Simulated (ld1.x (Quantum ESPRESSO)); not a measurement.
**Building the PAW potential for Sm (Z = 62) (LDA (PZ), scalar-relativistic).**

- Element: Sm
- Generator: ld1.x (Quantum ESPRESSO) 7.5
- Type: PAW
- Functional: LDA (PZ)
- Relativity: scalar-relativistic
- Frozen core: [Kr]
- Valence charge: 26
- Reference configuration: 4d10 4f6 5s2 5p6 5d0 6s2 6p0
- Partial waves: 5s (bound): rcut 1.80, rcutus 2.15 bohr; 6s (bound): rcut 1.80, rcutus 2.15 bohr; 5p (bound): rcut 2.50, rcutus 2.75 bohr; 6p (bound, empty): rcut 2.50, rcutus 2.75 bohr; 4d (bound): rcut 1.00, rcutus 1.30 bohr; 5d (bound, empty): rcut 1.00, rcutus 1.30 bohr; 4f (bound): rcut 0.55, rcutus 0.75 bohr; 4f channel at 0.75 Ry: rcut 0.55, rcutus 0.75 bohr
- Local potential: all-electron potential smoothed inside 1.70 bohr (lloc = -1)
- Core correction: a·sin(br)/r model core inside 0.60 bohr
- Augmentation charge: PSQ, radius 0.55 bohr

All-electron outer shells of the reference configuration (LDA (PZ), scalar-relativistic, ld1.x):

| shell | level (eV) | outermost node (bohr) | outermost maximum (bohr) |
| --- | --- | --- | --- |
| 4s | -331.20 | 0.30 | 0.54 |
| 4p | -246.92 | 0.30 | 0.56 |
| 4d | -128.67 | 0.28 | 0.59 |
| 5s | -43.39 | 0.69 | 1.27 |
| 5p | -23.32 | 0.74 | 1.43 |
| 6s | -3.73 | 1.70 | 3.62 |
| 4f | -2.66 | – | 0.61 |
| 5d | -1.84 | 0.84 | 2.19 |
| 6p | -1.26 | 2.06 | 4.94 |

**Question.** Does this generation succeed?

**Answer.** No. ld1.x (Quantum ESPRESSO) 7.5 stopped with "new_paw_hamiltonian: negative rho": the spherical valence density built from the smooth waves and the augmentation charge turned negative at some radius.

Time and hardware: the run behind this lasted 0.18 s of wall time on one thread (processor not recorded).
